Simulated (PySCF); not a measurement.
The aim was a calculation of H5ClGeSSi, singlet, geometry from GFN2-xTB with CASSCF(8,7)/STO-3G (PySCF).

Here is a job for PySCF.
```python
from pyscf import gto, scf, mcscf
import numpy

mol = gto.M(
    atom='''
Si    1.83535982    0.31918301   -0.15006724
Cl    1.10142356    0.50361637    1.72009035
S     0.23556200   -0.21154978   -1.48396477
Ge   -1.48923586   -0.29703168   -0.09889545
H     2.80090431   -0.76690958   -0.17624481
H     2.35498192    1.60496968   -0.58515810
H    -2.65209330   -0.66536646   -0.96729828
H    -1.74207450    1.03413500    0.54283912
H    -1.29440094   -1.34705878    0.95335823
''',
    basis='sto-3g',
    verbose=4,
)

mf = scf.RHF(mol)
mf.kernel()
mc = mcscf.CASSCF(mf, 7, 9)
mc.fix_spin_(ss=0.0)
mc.kernel()
occ = numpy.linalg.eigvalsh(mc.fcisolver.make_rdm1(mc.ci, mc.ncas, mc.nelecas))[::-1]
ss = mc.fcisolver.spin_square(mc.ci, mc.ncas, mc.nelecas)[0]
print('natural occupations', occ.round(4), ' <S^2>', round(ss, 4))
```

Output, abridged:

```
ecp = {}

******** <class 'pyscf.scf.hf.RHF'> ********
method = RHF
initial guess = minao
damping factor = 0
level_shift factor = 0
DIIS = <class 'pyscf.scf.diis.CDIIS'>
diis_start_cycle = 1
diis_space = 8
diis_damp = 0
SCF conv_tol = 1e-09
SCF conv_tol_grad = None
SCF max_cycles = 50
direct_scf = True
direct_scf_tol = 1e-13
Set gradient conv threshold to 3.16228e-05
Initial guess from minao.
init E= -3184.87523525211
  HOMO = -0.425379841978394  LUMO = -0.0520038192250314  gap/eV = 10.16008
cycle= 1 E= -3188.0505398935  delta_E= -3.18  |g|= 0.442  |ddm|=  3.4
  HOMO = -0.207757823208221  LUMO = 0.303448867981115  gap/eV = 13.91064
cycle= 2 E= -3188.13890525457  delta_E= -0.0884  |g|= 0.0707  |ddm|= 0.97
  HOMO = -0.264172991399604  LUMO = 0.336658612557814  gap/eV = 16.34946
cycle= 3 E= -3188.14122838119  delta_E= -0.00232  |g|= 0.0165  |ddm|= 0.146
  HOMO = -0.262654179690427  LUMO = 0.333828889281285  gap/eV = 16.23113
cycle= 4 E= -3188.14143444462  delta_E= -0.000206  |g|= 0.00386  |ddm|= 0.0478
  HOMO = -0.264505117591495  LUMO = 0.334695605265358  gap/eV = 16.30508
cycle= 5 E= -3188.14144593713  delta_E= -1.15e-05  |g|= 0.000444  |ddm|= 0.0133
  HOMO = -0.264287977472704  LUMO = 0.334815920914  gap/eV = 16.30245
cycle= 6 E= -3188.14144610154  delta_E= -1.64e-07  |g|= 9.39e-05  |ddm|= 0.00146
  HOMO = -0.264344405702786  LUMO = 0.334815295298369  gap/eV = 16.30397
cycle= 7 E= -3188.14144610989  delta_E= -8.35e-09  |g|= 1.89e-05  |ddm|= 0.000353
  HOMO = -0.264338690372455  LUMO = 0.334817555429012  gap/eV = 16.30387
cycle= 8 E= -3188.14144611024  delta_E= -3.52e-10  |g|= 2.33e-06  |ddm|= 7.88e-05
  HOMO = -0.264338773929338  LUMO = 0.334817792581171  gap/eV = 16.30388
Extra cycle  E= -3188.14144611024  delta_E= -4.09e-12  |g|= 8.54e-07  |ddm|= 6.4e-06
converged SCF energy = -3188.14144611024
Traceback (most recent call last):
  File "input.py", line 24, in <module>
  File "site-packages/pyscf/mcscf/mc1step.py", line 870, in kernel
  File "site-packages/pyscf/mcscf/casci.py", line 875, in check_sanity
  File "site-packages/pyscf/mcscf/casci.py", line 825, in ncore
AssertionError
```

**Question.** Why isn't this the intended calculation, and what should change?

**Answer.** The active electrons leave an odd number for the core. The run stops with an error: `AssertionError`. Mend: 8 active electrons.
```diff
 mf.kernel()
-mc = mcscf.CASSCF(mf, 7, 9)
+mc = mcscf.CASSCF(mf, 7, 8)
 mc.fix_spin_(ss=0.0)
```
The mended run converges to -3188.18036 Eh.
